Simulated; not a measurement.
A nudged elastic band was laid between two geometries of CH₄FOSi (8 atoms, charge 1, multiplicity 1).

Computed with RKS B3LYP/def2-SVP.

| Item | Value |
| --- | --- |
| movable images | 5 |
| climbing image | yes |
| spring | 20.0 eV/Å² |
| optimiser | quadratic models (default) |
| start path | IDPP |
| force threshold | 0.05 eV/Å |
| iteration limit | 60 |
| end points | relaxed |

First end point:

```xyz
8
Properties=species:S:1:pos:R:3
O -0.249 1.352 -0.460
Si 0.701 0.172 0.658
C 0.180 -1.436 0.029
F -0.203 -1.650 -1.196
H -1.208 1.534 -0.424
H 0.182 1.924 -1.123
H 0.092 0.467 1.978
H 0.503 -2.363 0.537
```

Last end point:

```xyz
8
Properties=species:S:1:pos:R:3
O -0.252 1.352 -0.457
Si 0.699 0.173 0.661
C 0.184 -1.435 0.026
F -0.193 -1.647 -1.200
H 0.179 1.929 -1.116
H -1.213 1.526 -0.428
H 0.088 0.465 1.981
H 0.508 -2.362 0.534
```

(1) Which bonds break or form, and what moves?

(2) What energy profile does the band end with?

(3) What is the geometry of the highest image?

## Answers

(1) No bond is made or broken. The dihedral H6–O1–Si2–C3 goes from -112 to 73°. The two ends are copies of one structure, up to a mirror image or an exchange of like atoms.

(2) The run converged. The highest image is number 3 of 0 to 6, 1.4 kcal/mol above the ends, which have the same energy within 2 meV. Another band between the same ends (5 images) ends at a top of the same energy, where a vibrational analysis finds 1 clearly imaginary mode. Limits of this set-up: the dipole of an ion depends on the origin.

```
image  path coordinate (Å)  energy (kcal/mol)  dihedral H6–O1–Si2–C3 (°)
    0                 0.00                0.0                       -112
    1                 0.51                0.3                        -80
    2                 1.01                1.0                        -50
    3                 1.52                1.4                        -33
    4                 2.16                0.9                         -9
    5                 2.81                0.4                         33
    6                 3.45                0.0                         73
```

(3) 
```xyz
8
Properties=species:S:1:pos:R:3:forces:R:3
O -0.436 1.293 -0.359 0.03 -0.02 0.01
Si 0.422 0.168 0.894 -0.02 -0.01 0.00
C 0.465 -1.354 -0.055 0.02 0.02 0.00
F 0.462 -1.333 -1.368 -0.01 0.00 -0.01
H -0.936 2.105 -0.152 0.00 0.00 -0.01
H -0.306 1.198 -1.323 -0.01 0.01 0.00
H -0.555 0.209 2.009 0.00 0.00 0.00
H 0.884 -2.288 0.354 -0.01 0.00 0.00
```

Time of the run: 2.1 min on 1 thread of Arm Neoverse V1, with other jobs on the host, peak memory 0.25 GiB.
